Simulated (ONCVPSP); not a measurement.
# PBEsol ONCV dataset for aluminium, scalar-relativistic all-electron reference.

aluminium, optimised norm-conserving Vanderbilt (ONCV), made with ONCVPSP 4.0.1 (PBEsol, scalar-relativistic). Core [He], reference 2s2 2p6 (charge +3). Waves: 2s: rc 0.55 bohr, ncon 4, nbas 8, qcut 7.2 1/bohr, 2 projectors, debl 1.8 Ha; 2p: rc 1.10 bohr, ncon 3, nbas 6, qcut 7.6 1/bohr, 1 projector. Local part: polynomial inside 0.55 bohr (lpopt 5, dvloc0 6 Ha). Core correction: Teter function, parameters optimised by the program.

In the s channel the program set the typed energies aside and used -5.228, 0.250 Ha.

All-electron outer shells of the reference configuration (PBEsol, scalar-relativistic, ld1.x):

```
shell  level (eV)  outermost node (bohr)  outermost maximum (bohr)
   2s     -142.27                   0.16                      0.50
   2p     -103.97                      –                      0.43
```

Task: Does the generator finish with these settings?

Result: Yes, a potential is produced and its reference levels are reproduced.

Task: What does a ghost test show?

Result: No bound ghost flagged; GHOST(+) flags only above 600 eV.

Its largest configuration-test error is -873 meV (2s2 2p6 3p3). 1 of 4 tests not solved or not reliable.

Run time: the ONCVPSP run behind this took 3.2 s (wall time) on one thread (processor not recorded).
